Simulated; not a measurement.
Reactions of `F[CH](F)[GeH3]`.

Isolated molecules relaxed with PBE0-D4/def2-TZVP; ΔE leaves out vibrations. CCSD(T)/CBS adds triple-zeta CCSD(T) − MP2 to the extrapolated MP2 energy (def2 sets, frozen cores). This one scheme is used for every species. Double bonds are as drawn, so ΔE can hold a change between cis and trans. DFT in def2-TZVPP. For Br, Ge outer-core shells are correlated without core-valence functions, which leaves a few kJ/mol of doubt a bond. Scalar relativity is left out up to krypton. One conformer a species, not always the lowest.

```tsv
reaction	CCSD(T)/CBS(def2) (kcal/mol)
`F[CH](F)[GeH3]` + `CC1[SiH2]C1=O` → `[CH3][GeH2][CH](F)F` + `O=C1C[SiH2]1`	-7.7
`F[CH](F)[GeH3]` + `BN[SiH2]Cl` → `Cl[SiH2][NH][GeH3]` + `BC(F)F`	25.2
`F[CH](F)[GeH3]` + HBr → `F[CH]([GeH3])Br` + H–F	?
`F[CH](F)[GeH3]` + `FB[SiH2][SiH3]` → `[SiH3][SiH2][BH][GeH3]` + `FC(F)F`	27.4
`F[CH](F)[GeH3]` → `FCF` + `[GeH2]`	30.8
`F[CH](F)[GeH3]` + `C=CF` → `F/C=[CH]/[GeH3]` + `FCF`	-8.3
`F[CH](F)[GeH3]` + NH₃ → `N[CH](F)[GeH3]` + H–F	?
`F[CH](F)[GeH3]` + `CN([SiH2]O)[SiH2]O` → `C[N]([GeH3])[SiH2]O` + `O[SiH2]C(F)F`	?
`F[CH](F)[GeH3]` + `N=C1O[SiH2]1` → `[GeH3]/[N]=C1\O[SiH2]1` + `FCF`	-12.8
`F[CH](F)[GeH3]` + `BN(C)C` → `B[N](C)[GeH3]` + `CC(F)F`	-21.7
```

(1) Fill in the missing values. (An estimate is asked.)

Largest T1 diagnostic: 0.017, for `N=C1O[SiH2]1`.

Results:

(1) Computed: `F[CH](F)[GeH3]` + HBr → `F[CH]([GeH3])Br` + H–F: -3.9 kcal/mol; `F[CH](F)[GeH3]` + NH₃ → `N[CH](F)[GeH3]` + H–F: -7.4 kcal/mol; `F[CH](F)[GeH3]` + `CN([SiH2]O)[SiH2]O` → `C[N]([GeH3])[SiH2]O` + `O[SiH2]C(F)F`: +11.6 kcal/mol.

Wall times of runs on species here (2 to 15 atoms): PBE0-D4/def2-TZVPP single point (27 runs), 0.15 to 8 s each on 2 to 4 threads, plus one NVIDIA H100 GPU for 2 of the runs; PBE0-D4/def2-TZVP vibrational analysis (18 runs), 1.2 s to 5 min each on 2 to 4 threads, plus one NVIDIA H100 GPU for one of the runs. They ran on various AMD EPYC, Arm Neoverse and Intel Xeon processors (where recorded). Some hosts and some GPUs were shared, and the program was a development build.
